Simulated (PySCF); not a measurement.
Job file and geometry (Å, from PBE0-D3(BJ)/def2-SVP) of an NMR shielding run on (HGaNMe)3 ring, PySCF 2.14.0, density-fitted response routines, GIAO PBE/pcSseg-1 Ga:pcSseg-2 NMR shielding, non-relativistic, gas phase; density fitting, a coarse starting grid and PySCF grid level 2 are the driver's defaults:

```
$ OMP_NUM_THREADS=2 python probes_run.py task.json out

{"job": {"kind": "nmr", "xc": "PBE", "basis": {"default": "pcSseg-1", "Ga": "pcSseg-2"}, "pop": false}, "charge": 0, "multiplicity": 1}
Ga     0.800484     1.593000    -0.525302
H      1.513124     2.933101    -0.899124
N      1.609552    -0.031465    -0.818934
C      2.898847    -0.062971    -1.496731
Ga     0.862190    -1.618998    -0.269027
H      1.627610    -2.972172    -0.435396
N     -0.790607    -1.549723     0.534560
C     -1.417549    -2.794744     0.958337
Ga    -1.663047     0.036871     0.851268
H     -3.021189     0.071792     1.625093
N     -0.854986     1.584588     0.273784
C     -1.545747     2.850972     0.476607
H      2.802828    -0.169228    -2.593658
H      3.482314     0.857724    -1.320189
H      3.528063    -0.902825    -1.153492
H     -0.673860    -3.552766     1.261897
H     -2.085266    -2.647878     1.825205
H     -2.031467    -3.256752     0.162483
H     -0.841064     3.692517     0.598329
H     -2.177244     2.839177     1.382267
H     -2.209736     3.115759    -0.367545
```

Problem. What does the program print?

Solution. 
```
coarse grid: 82816 points
cycle   1  E = -6058.7705554626  dE = -7.659e-01  |g| = 2.633e+00  |ddm| = 4.186e+00
cycle   2  E = -6056.1058353260  dE =  2.665e+00  |g| = 4.905e+00  |ddm| = 3.222e+00
cycle   3  E = -6059.0372728259  dE = -2.931e+00  |g| = 1.108e+00  |ddm| = 3.036e+00
cycle   4  E = -6059.3100286793  dE = -2.728e-01  |g| = 2.205e-01  |ddm| = 8.612e-01
cycle   5  E = -6059.3145887453  dE = -4.560e-03  |g| = 5.525e-02  |ddm| = 1.659e-01
cycle   6  E = -6059.3151125341  dE = -5.238e-04  |g| = 1.659e-02  |ddm| = 5.997e-02
cycle   7  E = -6059.3151749716  dE = -6.244e-05  |g| = 4.127e-03  |ddm| = 1.549e-02
cycle   8  E = -6059.3151786246  dE = -3.653e-06  |g| = 1.585e-03  |ddm| = 4.145e-03
final grid: 170936 points
cycle   9  E = -6059.3152539719  dE =  4.157e-06  |g| = 4.580e-03  |ddm| = 5.387e-03
cycle  10  E = -6059.3152120408  dE =  4.193e-05  |g| = 1.420e-02  |ddm| = 1.361e-02
cycle  11  E = -6059.3152587908  dE = -4.675e-05  |g| = 4.466e-04  |ddm| = 1.036e-02
cycle  12  E = -6059.3152588304  dE = -3.961e-08  |g| = 1.254e-04  |ddm| = 3.525e-04
cycle  13  E = -6059.3152588335  dE = -3.072e-09  |g| = 2.317e-05  |ddm| = 1.003e-04
cycle  14  E = -6059.3152588336  dE = -1.019e-10  |g| = 6.647e-06  |ddm| = 2.346e-05
converged SCF energy = -6059.3152588336

GIAO shielding tensors (ppm)
atom      isotropic    diamagn.    paramagn.     s11        s22        s33       span
  0 Ga    1262.099    2648.310   -1386.211   1140.774   1259.509   1386.015    245.241
  1 H       25.323      30.752      -5.429     19.661     19.883     36.424     16.763
  2 N      134.772     323.604    -188.831    -10.267    190.153    224.431    234.698
  3 C      139.691     238.586     -98.895    116.673    119.740    182.660     65.986
  4 Ga    1260.815    2648.296   -1387.480   1142.008   1257.674   1382.764    240.755
  5 H       25.292      30.719      -5.427     19.600     19.895     36.381     16.780
  6 N      134.658     323.658    -189.000    -10.221    189.868    224.327    234.547
  7 C      139.698     238.542     -98.844    116.705    119.677    182.712     66.007
  8 Ga    1261.448    2648.300   -1386.852   1141.009   1257.947   1385.387    244.378
  9 H       25.312      30.740      -5.428     19.643     19.894     36.399     16.757
 10 N      135.019     323.657    -188.638     -9.427    190.215    224.268    233.695
 11 C      139.706     238.518     -98.812    116.679    119.773    182.665     65.986
 12 H       27.774      26.422       1.351     22.833     24.403     36.085     13.252
 13 H       27.760      27.081       0.679     22.422     26.193     34.666     12.244
 14 H       27.750      27.056       0.694     22.405     26.143     34.701     12.296
 15 H       27.742      27.026       0.716     22.390     26.113     34.722     12.332
 16 H       27.768      27.087       0.681     22.423     26.230     34.652     12.229
 17 H       27.767      26.365       1.402     22.838     24.390     36.073     13.235
 18 H       27.760      27.057       0.703     22.423     26.194     34.662     12.239
 19 H       27.750      27.022       0.728     22.398     26.140     34.712     12.314
 20 H       27.776      26.389       1.387     22.832     24.403     36.092     13.260
```

Problem. Turn these shieldings into chemical shifts. δ = σ(ref) − σ, references computed at the same level: 71Ga (σ = 1747.17 ppm) vs [Ga(H2O)6]3+; 1H (σ = 31.20 ppm), 13C (σ = 180.03 ppm) against TMS; 15N (σ = 265.06 ppm) against NH3.

Solution. Averaging equivalent atoms: Ga 0/4/8: 486; H 1/5/9: 5.89; H 12/13/14/15/16/17/18/19/20: 3.44; N 2/6/10: 130.2; C 3/7/11: 40.3 ppm. Experimental scales use liquid or dissolved standards, which lie at an offset from isolated NH3 (liquid NH3: subtract about 20 ppm).

Relativistic effects, spin–orbit coupling among them, are left out; they matter for Ga and for the light atoms bonded to it.

Size and cost of the density-fitted run: 351 basis functions, 2.2 min wall time (4.6 min CPU) on 2 threads of an Intel Xeon Platinum 8259CL, shared host; peak memory 2.5 GiB.
